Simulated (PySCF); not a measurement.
Shapes and spin states of MoO2

Method: r2SCAN in PySCF with Mo def2-TZVP with ECP28, O def2-TZVP; scalar-relativistic core potentials, no spin–orbit coupling; density-fitted integrals.

Relaxations began from a few typed shapes and spin states; open shells are unrestricted. The search is not exhaustive: other isomers or separated fragments can lie lower, and high-lying points may rest on an excited occupation.

(1) Order these stationary points by electronic energy, lowest first, in kJ/mol from the lowest minimum.
A. singlet (closed shell, unstable to spin polarisation) C2v: Mo–O 1.674 Å (×2); O–Mo–O 104.4°
B. triplet C2v: Mo–O 1.693 Å (×2); O–Mo–O 113.3°
C. triplet D∞h: Mo–O 1.760 Å (×2); O–Mo–O 180.0°
D. broken-symmetry Ms = 0 (⟨S²⟩ 0.96) C2v: Mo–O 1.686 Å (×2); O–Mo–O 110.8°
E. singlet (closed shell, unstable to spin polarisation) D∞h: Mo–O 1.756 Å (×2); O–Mo–O 180.0°

(2) Which of them are minima?

Results:

(1) B (0.0), D (21.3), A (76.1), C (143.9), E (248.9).

(2) By energy in kJ/mol, 0.0: minimum; 21.3: minimum; 76.1: minimum of the closed-shell surface only; 143.9: saddle point, 2 imaginary modes; 248.9: saddle point, 2 imaginary modes.

Formally Mo is in oxidation state +4, d2, with 2 unpaired electrons (the high-spin count). The Mulliken spin on Mo is 2.07. The polar-tensor charge on Mo, 1.39, is far below the formal one.

For the lowest minimum: with open d or f shells other occupations or spin states may lie lower.

The electron or spin density has lower symmetry than the nuclear frame for the broken-symmetry Ms = 0 (⟨S²⟩ 0.96) C2v at 21.3 kJ/mol, singlet (closed shell, unstable to spin polarisation) D∞h at 248.9 kJ/mol.

Cost: 5 timed runs behind this (inputs of 3 atoms) took 24 to 55 s of wall time each (median 41 s), on 2 to 4 threads of Arm Neoverse N1 or Arm Neoverse V2. The hosts were shared, so the times are rough.
